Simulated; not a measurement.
Re2+, 73 electrons, occupied as [Xe] 4f14 5d3 6p2 (not the ground configuration). All-electron calculation, scalar-relativistic Kohn-Sham, AM05, spin-unpolarised, spherical densities, finite nucleus; Fermi nuclear charge, rms radius 5.3698 fm. Program: a radial shooting solver on a logarithmic mesh with Libxc functionals.

Local quantities along the radius. ELF = 1/(1 + alpha^2) is the electron localisation function; alpha = (tau - tau_W)/tau_unif compares the Pauli kinetic energy density with that of the uniform gas; r v_xc is r times the local exchange-correlation potential (hartree bohr); -r V(r) is the screened charge that the Kohn-Sham potential presents (atomic units). tau is taken from the large components.

| r (bohr) | ELF | alpha | r v_xc | -r V(r) |
|---|---|---|---|---|
| 0.000669 | 1.000 | 0.02213 | -0.07375 | 74.71 |
| 0.000785 | 1.000 | 0.02246 | -0.07995 | 74.65 |
| 0.0009212 | 0.999 | 0.02294 | -0.08794 | 74.58 |
| 0.001081 | 0.999 | 0.02361 | -0.09783 | 74.51 |
| 0.001259 | 0.999 | 0.02447 | -0.1090 | 74.42 |
| 0.001477 | 0.999 | 0.02565 | -0.1228 | 74.32 |
| 0.001733 | 0.999 | 0.02719 | -0.1387 | 74.19 |
| 0.002034 | 0.999 | 0.02919 | -0.1567 | 74.05 |
| 0.002387 | 0.999 | 0.03178 | -0.1769 | 73.88 |
| 0.002801 | 0.999 | 0.03518 | -0.1993 | 73.69 |
| 0.003287 | 0.998 | 0.03967 | -0.2239 | 73.46 |
| 0.003857 | 0.998 | 0.04569 | -0.2507 | 73.19 |
| 0.004491 | 0.997 | 0.05341 | -0.2778 | 72.90 |
| 0.00527 | 0.996 | 0.06465 | -0.3080 | 72.54 |
| 0.006184 | 0.994 | 0.08068 | -0.3393 | 72.12 |
| 0.007257 | 0.989 | 0.1042 | -0.3709 | 71.65 |
| 0.008516 | 0.981 | 0.1397 | -0.4019 | 71.10 |
| 0.009994 | 0.963 | 0.1950 | -0.4311 | 70.47 |
| 0.01173 | 0.926 | 0.2831 | -0.4571 | 69.75 |
| 0.01376 | 0.848 | 0.4242 | -0.4788 | 68.94 |
| 0.01602 | 0.716 | 0.6301 | -0.4949 | 68.06 |
| 0.0188 | 0.536 | 0.9303 | -0.5087 | 67.01 |
| 0.02206 | 0.390 | 1.251 | -0.5250 | 65.83 |
| 0.02589 | 0.332 | 1.419 | -0.5562 | 64.52 |
| 0.03039 | 0.370 | 1.304 | -0.6087 | 63.06 |
| 0.03566 | 0.491 | 1.018 | -0.6728 | 61.43 |
| 0.04185 | 0.634 | 0.7597 | -0.7413 | 59.62 |
| 0.04911 | 0.725 | 0.6158 | -0.8071 | 57.63 |
| 0.05717 | 0.739 | 0.5948 | -0.8575 | 55.57 |
| 0.06709 | 0.665 | 0.7104 | -0.8891 | 53.21 |
| 0.07873 | 0.502 | 0.9953 | -0.8994 | 50.67 |
| 0.09239 | 0.363 | 1.325 | -0.9151 | 47.94 |
| 0.1084 | 0.369 | 1.309 | -0.9739 | 45.06 |
| 0.1272 | 0.518 | 0.9643 | -1.062 | 42.03 |
| 0.1493 | 0.676 | 0.6927 | -1.150 | 38.87 |
| 0.1752 | 0.721 | 0.6220 | -1.204 | 35.64 |
| 0.204 | 0.622 | 0.7796 | -1.197 | 32.53 |
| 0.2394 | 0.377 | 1.286 | -1.139 | 29.20 |
| 0.2809 | 0.269 | 1.647 | -1.143 | 25.90 |
| 0.3296 | 0.426 | 1.161 | -1.244 | 22.64 |
| 0.3868 | 0.646 | 0.7408 | -1.361 | 19.47 |
| 0.4539 | 0.714 | 0.6328 | -1.431 | 16.50 |
| 0.5327 | 0.654 | 0.7276 | -1.416 | 13.86 |
| 0.6251 | 0.496 | 1.007 | -1.327 | 11.59 |
| 0.7278 | 0.361 | 1.329 | -1.230 | 9.757 |
| 0.854 | 0.363 | 1.326 | -1.183 | 8.168 |
| 1.002 | 0.494 | 1.013 | -1.178 | 6.876 |
| 1.176 | 0.598 | 0.8205 | -1.158 | 5.827 |
| 1.38 | 0.560 | 0.8858 | -1.086 | 4.979 |
| 1.62 | 0.372 | 1.300 | -0.9640 | 4.295 |
| 1.901 | 0.175 | 2.171 | -0.8357 | 3.759 |
| 2.23 | 0.108 | 2.866 | -0.7560 | 3.371 |
| 2.597 | 0.139 | 2.492 | -0.7527 | 3.143 |
| 3.047 | 0.234 | 1.811 | -0.7622 | 2.978 |
| 3.576 | 0.298 | 1.534 | -0.7030 | 2.804 |
| 4.196 | 0.256 | 1.705 | -0.5865 | 2.626 |
| 4.924 | 0.140 | 2.480 | -0.4654 | 2.478 |
| 5.779 | 0.044 | 4.665 | -0.3621 | 2.365 |
| 6.782 | 0.008 | 11.42 | -0.2742 | 2.275 |
| 7.958 | 0.001 | 37.20 | -0.1997 | 2.200 |
| 9.265 | 0.000 | 153.5 | -0.1433 | 2.143 |

On this mesh the ELF has minima near r = 0.026, 0.092, 0.28, 0.73, 2.2 bohr, which separate the shells, and maxima near 0.057 (0.74), 0.18 (0.72), 0.45 (0.71), 1.2 (0.60), 3.6 (0.30).

The calculation behind this needed 0.27 s of wall time on one thread (processor not recorded).
